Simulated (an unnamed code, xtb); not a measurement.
PBE against PBE0 for H6NSi2 (charge -1), multiplicity 1. Each level is taken at its own relaxed geometries (xtb for GFN2-xTB; the unnamed code for the rest; where no basis is named, def2-TZVPD; DFT functionals carry a dispersion term only where D3 is named).

The structure compared is the lowest at PBE0 among those that both levels reach and that pass the checks made (modes over 15 cm⁻¹, clear bonding, no singlet with degenerate open orbitals and, where defined, T1 under 0.022 for singlets or 0.03 for open shells and <S²> within 0.1 of the pure value). Its geometry at PBE0:

```xyz
9

N      0.1658    -0.4961    -0.3015
Si    -1.4483    -0.2642    -0.5006
Si     1.4864     0.1502     0.4313
H     -2.3142    -0.2803     0.7496
H     -1.8895     1.0283    -1.1699
H     -2.1036    -1.3190    -1.3647
H      2.7559    -0.6330     0.1784
H      1.8861     1.5614     0.0290
H      1.4614     0.2527     1.9485
```
Charge -1, spin multiplicity 1.

```
quantity                                                       GFN2-xTB    PBE   PBE0  PBE − PBE0
-------------------------------------------------------------  --------  -----  -----  ----------
N[SiH-][SiH3] (C1) above [SiH3][N-][SiH3] (C2v) (kcal/mol)            -   19.3   22.1        -2.8
[NH-][SiH2][SiH3] (C1) above [SiH3][N-][SiH3] (C2v) (kcal/mol)     39.3   22.9   26.5        -3.6
[SiH2-]N[SiH3] (C1) above [SiH3][N-][SiH3] (C2v) (kcal/mol)           -   15.6   16.4        -0.8
N[SiH2][SiH2-] (C1) above [SiH3][N-][SiH3] (C2v) (kcal/mol)           -   13.3   15.3        -2.0
mean N–Si bond (Å)                                                1.666  1.662  1.643      +0.019
mean Si–H bond (Å)                                                1.499  1.529  1.518      +0.010
highest mode (cm⁻¹)                                                1977   2023   2088         -65
harmonic zero-point energy (kcal/mol)                             30.26  31.71  32.84       -1.13
```

A dash: that level gave no like point that passes the checks.

Energy differences are electronic, without zero-point terms. The ab initio and DFT runs are restricted. Only some starts were tried; other isomers or loose complexes may lie lower. Modes are matched by rank, not by symmetry. 

PBE0 is itself an approximate functional, so these are differences between two approximations. Differences are taken before rounding.
Bonds are judged by distance (1.2 times the sum of covalent radii, 1.32 for bridging hydrogen, 1.5 where pieces are held stiffly; atoms across a flat four-ring of two O, N, S or halogen bridges, and doubly bridged s-block atoms, are not joined).
